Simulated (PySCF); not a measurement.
Molecule: SMILES C(/C)=C1\C[C@@H]1CC, C7H12.

Geometry (Å), atoms numbered from 1 in this order:
```xyz
19

C     2.840   -0.518    0.326
C     2.031    0.738    0.422
C     0.793    0.844    0.007
C    -0.409    1.668   -0.157
C    -0.387    0.212   -0.593
C    -1.195   -0.810    0.178
C    -2.656   -0.807   -0.262
H     2.247   -1.326   -0.095
H     3.193   -0.814    1.314
H     3.714   -0.355   -0.304
H     2.533    1.593    0.859
H    -0.977    1.925    0.727
H    -0.417    2.440   -0.914
H    -0.364    0.025   -1.662
H    -0.767   -1.804    0.021
H    -1.130   -0.586    1.245
H    -3.094    0.177   -0.110
H    -2.734   -1.057   -1.318
H    -3.231   -1.533    0.308
```

Frames of a GFN2-xTB Langevin trajectory at 300 K; GIAO PBE0/pcSseg-1 shieldings in PySCF 2.14.0 with density-fitted response routines, gas phase, non-relativistic; equivalent atoms averaged within each frame.

Referencing at the same level of theory: ¹³C (σ = 186.93 ppm) and ¹H (σ = 31.72 ppm) against TMS. The references are static minima.

Question: How do the shifts (ppm) fluctuate along the trajectory?

Answer: 
| time (fs) | C3 | C2 | C6 | C5 | C7 | C1 | C4 | H11 | H14 | H15 |
| --- | --- | --- | --- | --- | --- | --- | --- | --- | --- | --- |
| 250 | 138.0 | 114.3 | 31.4 | 25.8 | 19.1 | 13.1 | 8.8 | 6.39 | 2.01 | 1.86 |
| 425 | 132.5 | 122.6 | 29.2 | 24.5 | 15.9 | 22.0 | 10.2 | 6.27 | 2.39 | 2.94 |
| 625 | 145.5 | 128.3 | 22.7 | 29.3 | 15.8 | 17.7 | 11.8 | 6.48 | 2.52 | 1.27 |
| 800 | 133.1 | 122.2 | 35.7 | 20.5 | 18.8 | 22.9 | 10.9 | 6.78 | 1.02 | 2.77 |
| 1000 | 135.8 | 121.4 | 24.7 | 27.7 | 17.0 | 14.2 | 14.8 | 5.69 | 2.40 | 1.93 |
| mean of frames | 137.0 | 121.8 | 28.7 | 25.6 | 17.3 | 18.0 | 11.3 | 6.32 | 2.07 | 2.15 |
| standard deviation | 5.3 | 5.0 | 5.2 | 3.4 | 1.6 | 4.4 | 2.2 | 0.40 | 0.62 | 0.69 |

5 frames give an uncertainty of the mean of about the standard deviation over 2.2 at best, since frames this close in time may not be independent; classical motion lacks zero-point vibration, and the reference would need the same averaging.

Time and hardware: 5 timed runs behind this (PBE0/pcSseg-1 NMR shielding; inputs of 19 atoms) needed 23 to 24 s of wall time each (median 24 s), on one thread of Arm Neoverse V1. The hosts were shared with other jobs.
